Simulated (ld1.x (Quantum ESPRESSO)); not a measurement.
Ranking TM potentials for At (Z = 85)

All share these settings but for the change named:

```json
{"Element": "astatine (At)", "Generator": "ld1.x (Quantum ESPRESSO) 7.5", "Type": "norm-conserving Troullier–Martins (Kleinman–Bylander form)", "Functional": "LDA (PZ)", "Relativity": "fully relativistic", "Frozen core": "[Xe] 4f14 5d10", "Valence charge": "7", "Reference configuration": "6s2 6p5", "Partial waves": "6p (bound): rc 1.90 bohr; 6s (bound): rc 1.80 bohr", "Local potential": "the s channel", "Core correction": "Bessel-smoothed model core inside 1.10 bohr"}
```

Open shells are filled in proportion to 2j + 1 (rel_dist='average').

Test errors are all-electron minus pseudo excitation energies from the reference, over 6s2 6p4; 6s2 6p3; 6s2 6p2; 6s2 6p1; 6s2 6p5.3; 6s2 6p4.5; 6s1 6p5. None of these files shows a bound ghost.

The base gives 250.3 meV.

Of 7 variants that were run, those that failed, showed a ghost or another fault, or gave nearly equal values are left out.

A variant can come out equal or close to the base, since the largest error may sit in a test that the change hardly touches while other tests move.

Q: Rank these variants by their largest absolute test error, smallest first.
A. all radii but the core radius scaled by about 0.95 (s 1.72, p 1.80 bohr)
B. all radii but the core radius scaled by about 1.38 (s 2.48, p 2.62 bohr)
C. all radii but the core radius scaled by about 1.18 (s 2.12, p 2.24 bohr)

A: B (192.9 meV), C (223.3 meV), A (257.2 meV).

Timing: 4 timed runs behind this took 1.9 to 2 s of wall time each, on one thread (processor not recorded).
